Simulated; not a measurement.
Species: Lu+. Configuration: [Xe] 4f14 6s2 (the NIST ground configuration).

Calculated with a radial shooting solver on a logarithmic mesh with Libxc functionals: Dirac Kohn-Sham, LDA (Slater exchange, Perdew-Wang correlation), spin-unpolarised, spherical densities, point nucleus.

Energy parts (eV):
total: -396525.33
kinetic: 441999.88
electron-nucleus: -985803.66
Hartree: 155249.85
exchange-correlation: -7971.41

Orbitals (lengths in bohr, moments of r in powers of bohr; r(90%) holds 90 % of the orbital's charge):
orbital,occ.,eigenvalue (eV),<r^4>,<r>,r(90%),<r^2>
1s1/2,2,-63118.50,7.085e-07,0.01933,0.0351,0.0005126
2s1/2,2,-10746.18,0.0001078,0.08128,0.127,0.007868
2p1/2,2,-10260.04,0.00006540,0.06743,0.112,0.005645
2p3/2,4,-9143.678,0.00009211,0.07504,0.122,0.006854
3s1/2,2,-2441.510,0.004038,0.2123,0.312,0.05168
3p1/2,2,-2226.140,0.003589,0.2021,0.304,0.04759
3p3/2,4,-1988.096,0.004629,0.2164,0.324,0.05431
3d3/2,4,-1621.499,0.003192,0.1899,0.296,0.04239
3d5/2,6,-1569.484,0.003451,0.1943,0.302,0.04424
4s1/2,2,-492.5136,0.09740,0.4781,0.688,0.2585
4p1/2,2,-404.8689,0.1080,0.4851,0.707,0.2683
4p3/2,4,-350.4919,0.1403,0.5181,0.755,0.3057
4d3/2,4,-206.1953,0.1895,0.5412,0.814,0.3404
4d5/2,6,-196.2701,0.2063,0.5528,0.832,0.3551
4f5/2,6,-19.5790,1.335,0.7133,1.23,0.6721
4f7/2,8,-18.0510,1.509,0.7287,1.26,0.7057
5s1/2,2,-70.0666,3.545,1.169,1.69,1.540
5p1/2,2,-45.6765,5.955,1.309,1.92,1.949
5p3/2,4,-38.6459,8.330,1.420,2.09,2.298
6s1/2,2,-11.2822,208.1,3.237,4.70,11.78

The highest occupied level is 6s1/2 at -11.282 eV. Summed over all electrons, <r^2> = 56.09 bohr^2, which gives a Langevin (diamagnetic) susceptibility term of -44.4 x 10^-6 cm^3/mol.

Run time: the run behind this took 0.14 s of wall time on one thread (processor not recorded).
